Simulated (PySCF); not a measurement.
Stepwise substitution at one centre (In F-N(CH3)2). All species are isolated molecules in the gas phase. One relaxed conformer stands for each flexible species; it need not be the lowest. Strings in code marks are SMILES.

The T1 excitation (TDA) from two functionals at the same geometries (CAM-B3LYP-D3(BJ)/def2-SVP), both in PySCF: PBE-D3(BJ)/def2-TZVP and TPSSh-D3(BJ)/def2-TZVP. Excitations are Tamm–Dancoff values on a coarser integration grid. The basis has no diffuse functions, so Rydberg states are missing or too high.

```tsv
species	TPSSh-D3(BJ)/def2-TZVP (eV)
0 of 3 F replaced by N(CH3)2	5.07
1 of 3 F replaced by N(CH3)2 (`[F][In]([F])[N](C)C` (C–N–In–F torsion 180°))	2.56
2 of 3 F replaced by N(CH3)2 (`C[N](C)[In]([F])[N](C)C` (C–N–In–F torsion 180°, F–In–N–C torsion 180°))	2.80
3 of 3 F replaced by N(CH3)2 (`C[N](C)[In]([N](C)C)[N](C)C`)	3.12
```

**Question.** What does PBE-D3(BJ)/def2-TZVP give for each?

**Answer.** 
- 0 of 3 F replaced by N(CH3)2: 4.50
- 1 of 3 F replaced by N(CH3)2 (`[F][In]([F])[N](C)C` (C–N–In–F torsion 180°)): 2.14
- 2 of 3 F replaced by N(CH3)2 (`C[N](C)[In]([F])[N](C)C` (C–N–In–F torsion 180°, F–In–N–C torsion 180°)): 2.37
- 3 of 3 F replaced by N(CH3)2 (`C[N](C)[In]([N](C)C)[N](C)C`): 2.66
Over these rows, drawn at random from the members with no instability flagged (it was tested for open shells, ions and some series alone), PBE minus TPSSh-D3(BJ): mean -0.47 eV, from -0.57 eV to -0.42 eV.
